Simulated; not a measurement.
CClGeN, SMILES `[C-]#[N+][Ge][Cl]` (excited triplet) (charge 0, multiplicity 3). This triplet is an excited state, 2.52 eV above the relaxed singlet at the level frozen-core CCSD(T)/cc-pVTZ // B3LYP-D3(BJ)/def2-TZVP.

Calculation: B3LYP/cc-pVTZ // B3LYP-D3(BJ)/def2-TZVP.

Input:
```yaml
crystal:
  periodic: [false, false, false]
  atoms:
    - { symbol: C, position_ang: [-2.024785, -0.374453, 0.113616] }
    - { symbol: N, position_ang: [-0.948929, 0.042712, -0.12915] }
    - { symbol: Ge, position_ang: [0.662852, 0.850689, -0.494201] }
    - { symbol: Cl, position_ang: [2.310858, -0.518951, -0.851306] }
basis:
  gaussian: { orbitals: cc-pVTZ }
hamiltonian:
  xc: b3lyp
magnetization:
  spin_polarized: true
  initial_magnetization: 2
```

Output:

```
Functional definition: B3LYP
1041 factors; their error is unknown
mean field evaluation 1: about -71558.4206 eV, gradient 4.5e1 eV
mean field evaluation 2: about -71445.7812 eV, gradient 1.3e2 eV
mean field evaluation 4: about -71561.2778 eV, gradient 3.4e1 eV
mean field evaluation 8: about -71569.1934 eV, gradient 6.0e-1 eV
mean field evaluation 16: about -71569.4214 eV, gradient 2.0e-3 eV
mean field -71569.42144974 eV, -2630.1277267818 hartree, gradient 4.0e-5 eV, S^2 2.005606; 0 other end points of the search recorded, 0 dependent functions left out
reference -71569.42169286 eV, -2630.1277357161 hartree; 32, 30 occupied and 105, 107 virtual orbitals, 1041 factors
Total energy: -71569.42169286 eV, -2630.1277357161 hartree
```
